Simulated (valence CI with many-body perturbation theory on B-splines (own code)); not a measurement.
## Questions on Rg XXXI

Calculated by valence CI with perturbative core correlation (CI+MBPT): three valence electrons over a frozen Dirac-Fock core [Xe] 4f14 5d10, radial functions for each j: 8 s, 8 p, 9 d, 9 f, 6 g, 3 h, 2 i, with the one-electron correlation potential Σ1 (screened to all orders), the two-electron term Σ2, the three-electron term Σ3, Breit, model QED; selected single and double excitations, second order for the rest (own B-spline code, finite nucleus).

The last digits are not significant, and no measured levels were compared; by estimate large intervals hold to a few tenths of a per cent, small ones and those within an open d or f shell to about a per cent. Core correlation moves these levels by up to 11000 cm⁻¹, and in measured spectra 5 to 20 % of such shifts remained as error; rates that hang on mixing are uncertain with them. The start configuration was taken from a lighter ion of the sequence.

Levels are named by their leading jj configuration (3d3/2^4 stands for four electrons in 3d with j = 3/2), which in mixed levels can hold well under half, so a name can repeat and another be missing.

Rates and lifetimes use the calculated energies. Strong lines usually hold to 10 to 20 %, long lifetimes can be off by a factor of two.

What is the ground level?

(5f5/2^3) J=9/2, composition 62 % 5f³ ⁴I° + 31 % 5f³ ²H° + 5 % 5f³ ²G°, g = 0.809.

How well does LS coupling describe the low levels?

Among the lowest 20 levels the leading LS term, summed over configurations, holds 52 % on average. For single configurations the figures are 52 % in LS and 96 % in jj coupling. Terms mix most in the J = 9/2 level at 113520 cm⁻¹, where the leading one holds 34 %.

Name the longest-lived excited levels whose lifetime is computed, and their main decay.

(5f5/2^3) J=5/2 at 42929 cm⁻¹ lives 204 ms, mostly by M1 to (5f5/2^3) J=3/2; (5f5/2^2 5f7/2) J=15/2 at 95548 cm⁻¹ lives 43.5 ms, mostly by M1 to (5f5/2^2 5f7/2) J=13/2. The lifetime of (5f5/2^3) J=3/2 is too uncertain to give, and may be longer.

Where does the other parity begin?

At (5f5/2^2 6s) J=7/2, 98909 cm⁻¹.

What is the ionisation energy?

828.37 eV.

The calculation behind this took 2.8 min of wall time on one thread of Arm Neoverse V1. The host was shared, so the time is rough.
